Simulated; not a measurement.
Saddle point of CH9AsBN, singlet (CH₆BN ([BH2][NH][CH3]) + AsH₃ → BAsH₄ ([BH2][AsH2]) + CH₅N ([CH3][NH2]) (still joined by a long B–N bond); bonds formed: B1–As7, N2–H6; bonds broken: H6–As7; bonds weakened to dative contacts: B1–N2), PBE0-D4/def2-TZVP structure:

```xyz
13
angstrom
B -0.7205 0.8680 0.3844
N 0.0867 -0.3412 0.8326
C -0.2418 -1.6711 0.3796
H -0.6860 1.8069 1.1265
H -1.7248 0.6317 -0.2260
H 0.5829 0.5156 -0.1883
As 0.4478 1.8467 -1.4197
H 0.5564 -0.2820 1.7210
H -0.3492 -1.6669 -0.7090
H 0.5513 -2.3777 0.6325
H -1.1869 -2.0335 0.8018
H 1.8974 2.0068 -0.9734
H 0.7869 0.6968 -2.3620
```

Energies are electronic, without zero-point energy. Barriers and step energies count from the start structure reached by relaxing down the imaginary mode; all methods use the PBE0-D4 structures, on which another method's saddle can fall below an end. Computed with an electronic-structure code (basis: def2-TZVPP, with def2-QZVPP for the basis limit); correlated methods freeze the cores. Filled d shells of the heavier atoms are correlated. The def2 sets are not built for correlating such inner shells, so the correlated values are less sure here. B3LYP uses VWN-RPA correlation. Extrapolation: Hartree–Fock as exp(−7.88 √X), correlation as X^−2.97.

| method | barrier (eV) | step energy (eV) |
| --- | --- | --- |
| SPW92 | 1.000 | -0.406 |
| PBE-D4 | ? | -0.147 |
| BLYP-D4 | 1.647 | 0.119 |
| r2SCAN-D4 | 1.480 | -0.107 |
| B97M-V | 1.741 | -0.003 |
| PBE0-D4 | 1.470 | -0.196 |
| B3LYP-D4 | 1.741 | 0.064 |
| r2SCAN0-D4 | 1.567 | -0.156 |
| BHLYP-D4 | 1.941 | 0.040 |
| CAM-B3LYP-D4 | 1.815 | 0.037 |
| wB97X-V | 1.757 | -0.075 |
| wB97M-V | 1.745 | -0.050 |
| B2PLYP | 1.763 | 0.032 |
| PBE-QIDH | 1.580 | -0.222 |
| RPA on PBE | ? | -0.013 |
| HF | ? | 0.317 |
| MP2 | 1.607 | -0.171 |
| CCSD | 1.887 | -0.049 |
| CCSD(T) | 1.761 | -0.093 |

Task: Fill in the withheld barriers. (To be estimated.)

Result: By the calculation: RPA on PBE 1.798; PBE-D4 1.329; HF 2.535 eV. Each is the energy of the saddle less that of the start structure, by the same method.

For comparison, the barrier by CCSD(T) at an estimated basis limit (MP2 extrapolated from triple and quadruple zeta, plus CCSD(T) − MP2 in triple zeta) is 1.719 eV.

T1 diagnostic: at most 0.012.

Labels in which every atom is bracketed show which atoms are joined, not bond orders.

For scale, one of the runs: CCSD(T)/def2-TZVPP, 267 basis functions, launched by `dft run in.yaml --threads 8 --pin off --events-out ev --progress --plain --max-ram 19148MiB`. The run took 110 s on 8 CPU threads of an Arm Neoverse V2 (shared host), with 7 GiB of host memory at its peak.
